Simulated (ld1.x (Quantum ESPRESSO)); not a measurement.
## Sr: PAW pseudisation with LDA (PZ), scalar-relativistic reference atom.

* Element: Sr (Z = 38)
* Generator: ld1.x (Quantum ESPRESSO) 7.5
* Type: PAW
* Functional: LDA (PZ)
* Relativity: scalar-relativistic
* Frozen core: [Ar] 3d10 4s2
* Valence charge: 8
* Reference configuration: 4p6 4d0 5s1 5p1
* Partial waves: 5s (bound): rc 1.75 bohr; 5s channel at 0.75 Ry: rc 1.75 bohr; 4p (bound): rcut 2.05, rcutus 2.45 bohr; 5p (bound): rcut 2.05, rcutus 2.45 bohr; 4d (bound, empty): rcut 2.70, rcutus 3.40 bohr; 4d channel at 2.35 Ry: rcut 2.70, rcutus 3.40 bohr
* Local potential: all-electron potential smoothed inside 2.15 bohr (lloc = -1)
* Core correction: a·sin(br)/r model core inside 0.80 bohr
* Augmentation charge: PSQ, radius 1.80 bohr

Q: Is a potential produced?

A: No. ld1.x (Quantum ESPRESSO) 7.5 stopped with "invmat: error in DGETRF": a PAW channel has rcut = rcutus, so it is not pseudised and its block of the matrix B = ⟨φ|χ⟩ is zero.

The calculation behind this lasted 0.67 s of wall time on one thread (processor not recorded).
